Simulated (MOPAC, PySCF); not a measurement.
1,12-(SH)2-para-carborane, neutral singlet in the gas phase. 

Cartesian coordinates (Å):
```xyz
26

C     -0.6811     1.2441     0.6234
B      0.6157     1.5609    -0.4570
B     -0.5111    -1.4952     0.4151
B      1.0423    -0.8622     1.0083
B     -0.9397     0.9393    -1.0355
B      0.8876     0.8955     1.1674
B     -0.4720    -0.1716     1.5774
C      0.7769    -1.1726    -0.6493
B     -0.8149    -0.8087    -1.1899
B      0.5755     0.2167    -1.6024
B      1.7112     0.2072    -0.2364
B     -1.6131    -0.1231     0.2230
S     -1.4664     2.6599     1.4001
H     -2.6544     2.5093     0.7778
H      0.9262     2.6892    -0.6991
H     -0.8303    -2.6233     0.6545
H      1.7722    -1.5651     1.6437
H     -1.6637     1.6467    -1.6729
H      1.3949     1.5689     2.0160
H     -0.8838    -0.2018     2.6989
S      1.6362    -2.5332    -1.4464
H      1.4348    -3.4186    -0.4480
H     -1.3263    -1.4808    -2.0355
H      0.9858     0.2418    -2.7258
H      2.8889     0.2110    -0.4392
H     -2.7913    -0.1345     0.4315
```
Charge 0, spin multiplicity 1.

All levels are single points at this geometry (PBE0-D3(BJ)/def2-SVP); Pople sets use spherical d functions. Orbital energies aren't observables, and empty levels follow the basis.

B3LYP/6-31G* in PySCF gives gap (eV) = 6.43.

Problem. Estimate the gap (eV) from each of these levels: CAM-B3LYP-D3(BJ)/def2-SVP in PySCF; PBE-D3(BJ)/def2-SVP in PySCF; PBE0-D3(BJ)/def2-SVP in PySCF; PBE/6-31G* in PySCF; HF/6-31G* in PySCF; PM3 in MOPAC; PM6 in MOPAC; PM7 in MOPAC.

Solution. 
```csv
level,gap (eV)
CAM-B3LYP-D3(BJ)/def2-SVP in PySCF,9.26
PBE-D3(BJ)/def2-SVP in PySCF,4.67
PBE0-D3(BJ)/def2-SVP in PySCF,6.80
PBE/6-31G* in PySCF,4.67
HF/6-31G* in PySCF,13.28
PM3 in MOPAC,8.36
PM6 in MOPAC,7.99
PM7 in MOPAC,6.76
```
